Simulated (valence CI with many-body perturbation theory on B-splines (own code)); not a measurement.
**Fm XCVI: E2, E3, M1, M2 decay**

Computed by configuration interaction combined with many-body perturbation theory (CI+MBPT): three valence electrons over a frozen Dirac-Fock core [He], a basis of 11 s, 11 p, 10 d, 8 f, 5 g, 2 h functions for each j, with the one-electron correlation potential Σ1, the two-electron term Σ2, the three-electron term Σ3, Breit, model QED; selected CI, second order for the rest, scaled by the run's own slope (own B-spline code, finite nucleus).

No measured spectrum was set against this ion. As an estimate, large intervals hold to a few tenths of a per cent, small ones and those within an open d or f shell to about a per cent.

Lines 1 to 50 of 107 in falling wavelength, among levels below 283830 × 10³ cm⁻¹, chosen from the decays that carry over 1 % of a level's rate. Wavelengths and rates use the calculated energies. Electric multipoles are in the length gauge, E1 and E2 with the static RPA response of the core. Weak lines are less certain than strong ones. Lines between different terms over intervals too small for the method are left out, as are lines whose strength nearly cancels. The highest levels of a list are the least certain.

Levels are named by their leading jj configuration (3d3/2^4 stands for four electrons in 3d with j = 3/2), which in mixed levels can hold well under half, so a name can repeat and another be missing. Letters in brackets count levels of one name in rising energy.

| λ vac (Å) | Upper | Lower | Type | A (s⁻¹) | Branch % |
| --- | --- | --- | --- | --- | --- |
| 2.042 | (2s 2p1/2 2p3/2) J=3/2 [a] | (2s 2p1/2^2) J=1/2 | M1 | 1.11e+12 | 27.3 |
| 2.028 | (2s 2p1/2 2p3/2) J=5/2 | (2s 2p1/2^2) J=1/2 | E2 | 2.62e+10 | 55.7 |
| 2.005 | (2s 2p3/2 3p3/2) J=7/2 | (2s 2p1/2 3p3/2) J=5/2 | M1 | 9.92e+11 | 1.7 |
| 2.004 | (2s 2p3/2 3d5/2) J=9/2 | (2s 2p1/2 3d5/2) J=7/2 | M1 | 9.96e+11 | 27.6 |
| 2.002 | (2s 2p3/2^2) J=5/2 | (2s 2p1/2 2p3/2) J=5/2 | M1 | 9.24e+11 | 1.2 |
| 1.996 | (2s^2 2p3/2) J=3/2 | (2s^2 2p1/2) J=1/2 | M1 | 9.74e+11 | 38.8 |
| 1.996 | (2s^2 2p3/2) J=3/2 | (2s^2 2p1/2) J=1/2 | E2 | 3.43e+10 | 1.4 |
| 1.883 | (2s 2p1/2 2p3/2) J=5/2 | (2s^2 2p1/2) J=1/2 | M2 | 5.48e+09 | 11.7 |
| 1.364 | (2s 2p1/2 5g9/2) J=7/2 | (2s 2p1/2 3d5/2) J=3/2 | E2 | 5.49e+12 | 1.5 |
| 1.362 | (2p1/2^2 5g9/2) J=9/2 | (2p1/2^2 3d5/2) J=5/2 | E2 | 8.64e+12 | 2.3 |
| 1.361 | (2s 2p1/2 5g9/2) J=9/2 [b] | (2s 2p1/2 3d5/2) J=5/2 [b] | E2 | 7.10e+12 | 1.9 |
| 1.360 | (2s 2p1/2 5g9/2) J=9/2 [a] | (2s 2p1/2 3d5/2) J=5/2 [a] | E2 | 8.14e+12 | 2.2 |
| 1.359 | (2s^2 5g9/2) J=9/2 | (2s^2 3d5/2) J=5/2 | E2 | 8.60e+12 | 2.3 |
| 1.359 | (2s 2p1/2 5g9/2) J=11/2 | (2s 2p1/2 3d5/2) J=7/2 | E2 | 8.64e+12 | 2.3 |
| 1.305 | (2s 2p1/2 5g7/2) J=5/2 | (2s 2p1/2 3d3/2) J=1/2 | E2 | 5.40e+12 | 1.4 |
| 1.304 | (2s 2p1/2 5g7/2) J=7/2 [b] | (2s 2p1/2 3d3/2) J=3/2 [b] | E2 | 5.64e+12 | 1.5 |
| 1.303 | (2p1/2^2 5g7/2) J=7/2 | (2p1/2^2 3d3/2) J=3/2 | E2 | 8.11e+12 | 2.1 |
| 1.302 | (2s^2 5g7/2) J=7/2 | (2s^2 3d3/2) J=3/2 | E2 | 8.07e+12 | 2.1 |
| 1.302 | (2s 2p1/2 5g7/2) J=7/2 [a] | (2s 2p1/2 3d3/2) J=3/2 [a] | E2 | 7.40e+12 | 1.9 |
| 1.301 | (2s 2p1/2 5g7/2) J=9/2 | (2s 2p1/2 3d3/2) J=5/2 | E2 | 8.05e+12 | 2.1 |
| 0.7588 | (2s 2p1/2 3p1/2) J=1/2 [a] | (2s 2p1/2 2p3/2) J=3/2 [a] | E2 | 1.35e+13 | 1.6 |
| 0.7568 | (2s 2p3/2 3p1/2) J=3/2 [a] | (2s 2p3/2^2) J=5/2 | E2 | 8.27e+12 | 1.0 |
| 0.7568 | (2s^2 3p1/2) J=1/2 | (2s^2 2p3/2) J=3/2 | E2 | 1.74e+13 | 30.5 |
| 0.7568 | (2s^2 3p1/2) J=1/2 | (2s^2 2p3/2) J=3/2 | M1 | 1.56e+12 | 2.7 |
| 0.6883 | (2s 2p3/2 3p3/2) J=7/2 | (2s 2p3/2^2) J=3/2 | E2 | 7.21e+11 | 1.2 |
| 0.6861 | (2s 2p1/2 3p3/2) J=5/2 | (2s 2p1/2 2p3/2) J=3/2 [b] | E2 | 2.47e+12 | 2.7 |
| 0.6818 | (2s 2p3/2 3p3/2) J=7/2 | (2s 2p3/2^2) J=5/2 | E2 | 6.90e+12 | 11.5 |
| 0.6815 | (2s 2p1/2 3p3/2) J=5/2 | (2s 2p1/2 2p3/2) J=5/2 | E2 | 5.37e+12 | 5.9 |
| 0.6813 | (2s 2p1/2 3p3/2) J=3/2 [a] | (2s 2p1/2 2p3/2) J=3/2 [a] | E2 | 7.08e+12 | 1.5 |
| 0.6811 | (2s 2p3/2 3p3/2) J=1/2 [b] | (2s 2p3/2^2) J=3/2 | E2 | 1.21e+13 | 3.4 |
| 0.6805 | (2s^2 3p3/2) J=3/2 | (2s^2 2p3/2) J=3/2 | E2 | 9.70e+12 | 11.8 |
| 0.6799 | (2s 2p1/2 3p3/2) J=5/2 | (2s 2p1/2 2p3/2) J=3/2 [a] | E2 | 1.02e+12 | 1.1 |
| 0.6748 | (2s 2p3/2 3p3/2) J=1/2 [b] | (2s 2p3/2^2) J=5/2 | E2 | 3.62e+12 | 1.0 |
| 0.6636 | (2s 2p3/2 3d5/2) J=9/2 | (2s 2p3/2^2) J=5/2 | M2 | 1.01e+12 | 28.1 |
| 0.6636 | (2s 2p3/2 3d5/2) J=9/2 | (2s 2p3/2^2) J=5/2 | E3 | 6.62e+10 | 1.8 |
| 0.5108 | (2s 2p1/2 3p3/2) J=3/2 [a] | (2s 2p1/2^2) J=1/2 | E2 | 4.74e+12 | 1.0 |
| 0.5101 | (2s 2p1/2 3p3/2) J=5/2 | (2s 2p1/2^2) J=1/2 | E2 | 9.44e+12 | 10.4 |
| 0.5086 | (2s 2p3/2 3p3/2) J=7/2 | (2s 2p1/2 2p3/2) J=5/2 | E2 | 4.78e+12 | 8.0 |
| 0.5086 | (2s 2p3/2 3p3/2) J=7/2 | (2s 2p1/2 2p3/2) J=5/2 | M1 | 8.68e+11 | 1.4 |
| 0.5077 | (2s 2p3/2 3p3/2) J=7/2 | (2s 2p1/2 2p3/2) J=3/2 [a] | E2 | 8.16e+12 | 13.6 |
| 0.5075 | (2s^2 3p3/2) J=3/2 | (2s^2 2p1/2) J=1/2 | E2 | 1.25e+13 | 15.2 |
| 0.5075 | (2s^2 3p3/2) J=3/2 | (2s^2 2p1/2) J=1/2 | M1 | 8.45e+11 | 1.0 |
| 0.5072 | (2s 2p3/2 3p3/2) J=1/2 [b] | (2s 2p1/2 2p3/2) J=3/2 [b] | E2 | 1.13e+13 | 3.2 |
| 0.5030 | (2s 2p1/2 4p3/2) J=5/2 | (2s 2p1/2 2p3/2) J=5/2 | E2 | 2.67e+12 | 1.4 |
| 0.5024 | (2s^2 4p3/2) J=3/2 | (2s^2 2p3/2) J=3/2 | E2 | 4.40e+12 | 2.2 |
| 0.4999 | (2p1/2 2p3/2 3d3/2) J=5/2 [a] | (2s 2p1/2 2p3/2) J=1/2 | E2 | 2.00e+13 | 1.9 |
| 0.4998 | (2s 2p1/2 3d3/2) J=3/2 [a] | (2s^2 2p1/2) J=1/2 | E2 | 2.10e+13 | 1.1 |
| 0.4995 | (2p1/2 2p3/2 3d3/2) J=7/2 | (2s 2p1/2 2p3/2) J=3/2 [b] | E2 | 2.88e+13 | 3.1 |
| 0.4993 | (2p1/2^2 4f7/2) J=7/2 | (2p1/2^2 2p3/2) J=3/2 | E2 | 4.27e+13 | 3.5 |
| 0.4993 | (2s 2p1/2 4f7/2) J=7/2 [b] | (2s 2p1/2 2p3/2) J=3/2 [b] | E2 | 4.41e+13 | 3.8 |

Timing: the calculation behind this took 73 s of wall time on one thread of Arm Neoverse V2. The host was shared, so the time is rough.
